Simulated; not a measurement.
The numbers below are computed, except where a source is named.
Fr LXXI, 17 electrons, occupied as [Ne] 3s2 3p5. Code: a radial shooting solver on a logarithmic mesh with Libxc functionals. Model: scalar-relativistic Kohn-Sham, PBEsol, spin-polarised, spherical densities, finite nucleus; open shells are filled with parallel spins first (spin-orbit coupling, left out, can overturn this in heavy ions); Fermi nuclear charge, rms radius 5.6951 fm. Some entries of the table are withheld. Estimate them.

orbital,occ.,eigenvalue (hartree),<1/r> (bohr^-1)
1s up,1,-3941.434,111.3
1s down,1,-3941.262,111.3
2s up,1,-893.8567,26.43
2s down,1,-893.7344,26.43
2p up,3,(1),22.69
2p down,3,(2),22.69
3s up,1,-353.6264,10.48
3s down,1,-353.2048,10.48
3p up,3,-323.5320,9.414
3p down,2,-323.1108,9.411

Answer. 
(1) 2p up eigenvalue (hartree): -789.8548
(2) 2p down eigenvalue (hartree): -789.6859

Timing: the run behind this needed 0.1 s of wall time on one thread (processor not recorded).
